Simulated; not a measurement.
Q: The mean radii <r> (bohr) of the occupied orbitals of an atom or ion are listed with their occupations. All-electron calculation, scalar-relativistic Kohn-Sham, r2SCAN, spin-unpolarised, spherical densities, finite nucleus; meta-GGA in the generalised Kohn-Sham scheme; Fermi nuclear charge, rms radius of each element as measured or else 0.836 A^(1/3) + 0.57 fm. Program: a radial shooting solver on a logarithmic mesh with Libxc functionals.

| orbital | occ. | <r> |
|---|---|---|
| 1s | 2 | 0.009981 |
| 2s | 2 | 0.04189 |
| 2p | 6 | 0.04205 |
| 3s | 2 | 0.1093 |
| 3p | 6 | 0.1187 |
| 3d | 10 | 0.1095 |
| 4s | 2 | 0.2332 |
| 4p | 6 | 0.2608 |
| 4d | 10 | 0.2695 |
| 4f | 14 | 0.2563 |
| 5s | 2 | 0.4626 |
| 5p | 6 | 0.5329 |
| 5d | 10 | 0.6007 |
| 6s | 2 | 0.9460 |
| 5f | 13 | 0.7202 |
| 6p | 6 | 1.177 |
| 6d | 9 | 1.656 |
| 7p | 3 | 3.643 |

Name the element and its charge.

A: Z = 111, roentgenium, charge 0: Rg in [Rn] 5f13 6d9 7p3. The 1s radius gives Z: for a bare nucleus <r> = (2 gamma + 1)/(2Z) with gamma = sqrt(1 - (Z/c)^2), 0.009788 bohr for Z = 111, and screening makes it slightly larger (0.009981 here). The occupations add up to 111, and the charge is Z minus that.

Cost: the run behind this took 0.17 s of wall time on one thread (processor not recorded).
